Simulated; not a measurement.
Values are calculated unless marked as measured or tabulated.
Valence configurations of neutral livermorium (all share [Rn]). Code: a radial shooting solver on a logarithmic mesh with Libxc functionals. Model: Dirac Kohn-Sham, PBE, spin-unpolarised, spherical densities, point nucleus; open shells fill j = l - 1/2 first. Energies are relative to 5f14 6d10 7s2 7p4; eigenvalues in eV.

| valence | E (eV) | e(5f5/2) | e(5f7/2) | e(6d3/2) | e(6d5/2) | e(7p1/2) |
|---|---|---|---|---|---|---|
| 5f14 6d10 7s2 7p4 | 0.000 | -126.59 | -118.08 | -27.798 | -22.279 | -9.764 |
| 5f13 6d10 7s2 7p5 | 120.22 | -139.19 | -130.49 | -33.284 | -27.255 | -11.877 |
| 5f14 6d10 7s1.5 7p4.5 | 8.638 | -128.01 | -119.50 | -29.064 | -23.501 | -10.541 |
| 5f14 6d10 7s1 7p5 | 17.519 | -129.38 | -120.87 | -30.282 | -24.674 | -11.278 |
| 5f13 6d10 7s1 7p6 | 139.62 | -141.87 | -133.17 | -35.649 | -29.534 | -13.293 |
| 5f14 6d9.5 7s2 7p4.5 | 9.693 | -129.07 | -120.55 | -29.720 | -24.096 | -10.738 |
| 5f12 6d10 7s2 7p6 | 251.95 | -151.89 | -143.02 | -38.789 | -32.253 | -13.939 |
| 5f14 6d10 7p6 | 35.958 | -132.02 | -123.51 | -32.601 | -26.904 | -12.659 |
| 5f13.5 6d10 7s2 7p4.5 | 58.685 | -132.88 | -124.28 | -30.540 | -24.766 | -10.829 |

A standard periodic table (an extrapolation for this element) lists [Rn] 5f14 6d10 7s2 7p4 as the ground configuration; this level of theory agrees among the configurations tried. The energies are those of spherical spin-averaged densities, not of single terms.

Timing: 9 timed runs behind this took 0.31 to 0.33 s of wall time each (median 0.32 s), on one thread (processor not recorded).
